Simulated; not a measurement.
```yaml
crystal:
  periodic: [false, false, false]
  atoms:
    - {symbol: Co, position_ang: [0.000179, -0.000131, -0.000721]}
    - {symbol: O, position_ang: [-0.183282, -0.165261, 2.459943]}
    - {symbol: H, position_ang: [-0.302262, 0.909014, 2.581754]}
    - {symbol: H, position_ang: [0.886523, -0.314989, 2.587291]}
    - {symbol: O, position_ang: [0.183383, 0.165093, -2.460941]}
    - {symbol: H, position_ang: [-0.886434, 0.314488, -2.588641]}
    - {symbol: H, position_ang: [0.302686, -0.909195, -2.582605]}
    - {symbol: O, position_ang: [2.220704, -0.023964, 0.348536]}
    - {symbol: C, position_ang: [3.101032, 1.068306, 0.097111]}
    - {symbol: C, position_ang: [4.743030, 0.681595, 0.000766]}
    - {symbol: C, position_ang: [2.646707, 2.572855, -0.069698]}
    - {symbol: C, position_ang: [1.153981, 3.070177, 0.080902]}
    - {symbol: C, position_ang: [0.813695, 4.721078, -0.036039]}
    - {symbol: O, position_ang: [0.035862, 2.222892, 0.331723]}
    - {symbol: H, position_ang: [5.463719, 1.666495, -0.152564]}
    - {symbol: H, position_ang: [5.080894, 0.077663, 1.022648]}
    - {symbol: H, position_ang: [4.915049, -0.099702, -0.939809]}
    - {symbol: H, position_ang: [3.511774, 3.412552, -0.274438]}
    - {symbol: H, position_ang: [1.820447, 5.413555, -0.178917]}
    - {symbol: H, position_ang: [0.201120, 5.084565, 0.972067]}
    - {symbol: H, position_ang: [0.053845, 4.905451, -0.992196]}
    - {symbol: O, position_ang: [-2.221227, 0.024143, -0.346690]}
    - {symbol: C, position_ang: [-3.100963, -1.067927, -0.092187]}
    - {symbol: C, position_ang: [-4.742489, -0.680815, 0.011141]}
    - {symbol: C, position_ang: [-2.646503, -2.572922, 0.071223]}
    - {symbol: C, position_ang: [-1.154419, -3.070308, -0.084571]}
    - {symbol: C, position_ang: [-0.814236, -4.721742, 0.024977]}
    - {symbol: O, position_ang: [-0.036721, -2.222572, -0.336396]}
    - {symbol: H, position_ang: [-5.463070, -1.666061, 0.163377]}
    - {symbol: H, position_ang: [-4.910734, 0.096780, 0.955615]}
    - {symbol: H, position_ang: [-5.083768, -0.072511, -1.007089]}
    - {symbol: H, position_ang: [-3.511168, -3.412704, 0.277350]}
    - {symbol: H, position_ang: [-1.819450, -5.413457, 0.179673]}
    - {symbol: H, position_ang: [-0.041413, -4.908736, 0.969582]}
    - {symbol: H, position_ang: [-0.216469, -5.083690, -0.992197]}
basis:
  gaussian: {orbitals: def2-mTZVP, fitting: {mean_field: def2-universal-jkfit}}
magnetization: {spin_polarized: true, initial_magnetization: 3}
hamiltonian: {xc: {name: B97}}
scf: {lower_state_search: off}
output: {forces: true}
```

```sh
$ dft run in.yaml --threads 2 --pin off --events-out ev --progress --plain --max-ram 22528MiB --backend cuda --devices 0, --max-vram 18GiB
```

It prints (some lines left out):

```
Functional definition: B97
1800 factors; integrals over basis functions are off by at most 8.8e-1 eV
mean field evaluation 1: about -60533.4383 eV, gradient 8.8e1 eV
mean field evaluation 2: about -60046.2907 eV, gradient 3.3e2 eV
mean field evaluation 4: about -60485.3156 eV, gradient 1.5e2 eV
mean field evaluation 8: about -60562.7579 eV, gradient 7.0e-2 eV
mean field -60562.76715402 eV, -2225.6406419923 hartree, gradient 6.0e-6 eV, S^2 3.755938; 0 other end points of the search recorded, 0 dependent functions left out
reference -60562.76720961 eV, -2225.6406440352 hartree; 78, 75 occupied and 343, 346 virtual orbitals, 1800 factors
Total energy: -60562.76720961 eV, -2225.6406440352 hartree
Atom 0 at     0.000179    -0.000131    -0.000721 Å, force    -0.001561     0.000242     0.000205 eV/Å
Atom 1 at    -0.183282    -0.165261     2.459943 Å, force     3.316286     3.221733     0.257501 eV/Å
Atom 2 at    -0.302262     0.909014     2.581754 Å, force     0.664448    -3.896485    -0.449730 eV/Å
Atom 3 at     0.886523    -0.314989     2.587291 Å, force    -3.872505     0.776236    -0.471100 eV/Å
Atom 4 at     0.183383     0.165093    -2.460941 Å, force    -3.315622    -3.223082    -0.258249 eV/Å
Atom 5 at    -0.886434     0.314488    -2.588641 Å, force     3.873381    -0.774752     0.472189 eV/Å
Atom 6 at     0.302686    -0.909195    -2.582605 Å, force    -0.665913     3.896105     0.449456 eV/Å
Atom 7 at     2.220704    -0.023964     0.348536 Å, force     3.127161     4.788475    -1.235919 eV/Å
Atom 8 at     3.101032     1.068306     0.097111 Å, force    -2.377531    -0.710705     0.386888 eV/Å
Atom 9 at     4.743030     0.681595     0.000766 Å, force     0.029627    -0.448482     0.008703 eV/Å
Atom 10 at     2.646707     2.572855    -0.069698 Å, force    -0.901722    -0.875471     0.439756 eV/Å
Atom 11 at     1.153981     3.070177     0.080902 Å, force    -0.782849    -2.354454     0.395000 eV/Å
Atom 12 at     0.813695     4.721078    -0.036039 Å, force    -0.449012     0.044745    -0.002029 eV/Å
Atom 13 at     0.035862     2.222892     0.331723 Å, force     4.884663     2.983572    -1.228427 eV/Å
Atom 14 at     5.463719     1.666495    -0.152564 Å, force    -2.036898    -2.526316     0.414728 eV/Å
Atom 15 at     5.080894     0.077663     1.022648 Å, force    -0.981062     1.646168    -2.638282 eV/Å
Atom 16 at     4.915049    -0.099702    -0.939809 Å, force    -0.547877     2.098754     2.433126 eV/Å
Atom 17 at     3.511774     3.412552    -0.274438 Å, force    -2.397669    -2.327320     0.570650 eV/Å
Atom 18 at     1.820447     5.413555    -0.178917 Å, force    -2.590198    -1.965280     0.390806 eV/Å
Atom 19 at     0.201120     5.084565     0.972067 Å, force     1.668003    -1.050686    -2.603531 eV/Å
Atom 20 at     0.053845     4.905451    -0.992196 Å, force     2.041507    -0.582263     2.478131 eV/Å
Atom 21 at    -2.221227     0.024143    -0.346690 Å, force    -3.126150    -4.789657     1.251766 eV/Å
Atom 22 at    -3.100963    -1.067927    -0.092187 Å, force     2.377473     0.712203    -0.402427 eV/Å
Atom 23 at    -4.742489    -0.680815     0.011141 Å, force    -0.029713     0.448749    -0.004180 eV/Å
Atom 24 at    -2.646503    -2.572922     0.071223 Å, force     0.902268     0.874752    -0.439969 eV/Å
Atom 25 at    -1.154419    -3.070308    -0.084571 Å, force     0.779666     2.355407    -0.399572 eV/Å
Atom 26 at    -0.814236    -4.721742     0.024977 Å, force     0.446865    -0.041492    -0.007985 eV/Å
Atom 27 at    -0.036721    -2.222572    -0.336396 Å, force    -4.880261    -2.984464     1.234103 eV/Å
Atom 28 at    -5.463070    -1.666061     0.163377 Å, force     2.036749     2.528101    -0.412987 eV/Å
Atom 29 at    -4.910734     0.096780     0.955615 Å, force     0.537782    -2.089563    -2.444607 eV/Å
Atom 30 at    -5.083768    -0.072511    -1.007089 Å, force     0.990816    -1.658549     2.629156 eV/Å
Atom 31 at    -3.511168    -3.412704     0.277350 Å, force     2.396642     2.327653    -0.574033 eV/Å
Atom 32 at    -1.819450    -5.413457     0.179673 Å, force     2.583395     1.962256    -0.419449 eV/Å
Atom 33 at    -0.041413    -4.908736     0.969582 Å, force    -2.073610     0.588740    -2.444034 eV/Å
Atom 34 at    -0.216469    -5.083690    -0.992197 Å, force    -1.626580     1.045130     2.624346 eV/Å
Dipole moment:     0.000366    -0.000126     0.000174 e Å
Checks for a lower state left out: stability, starts, cluster_reference, orbital_swaps, neighbouring_geometries, increment
```

It took 12 s on 2 threads of AMD EPYC 7R13 on a shared host and a share (18 GiB) of an NVIDIA H100 80GB HBM3, peak host memory 1.2 GiB.
